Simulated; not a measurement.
Question: Method: scalar-relativistic Kohn-Sham, PBE, spin-unpolarised, spherical densities, point nucleus; computed with a radial shooting solver on a logarithmic mesh with Libxc functionals. Each species is in its NIST ground configuration. Rank Hf, Zr, Rf, Ti by radius at which the density is 0.001 e/bohr^3 (bohr), largest first.

Answer: Zr 5.08, Hf 4.99, Rf 4.98, Ti 4.84.

Run times: 8 timed runs behind this took 0.06 to 0.19 s of wall time each (median 0.12 s), on one thread (processor not recorded).
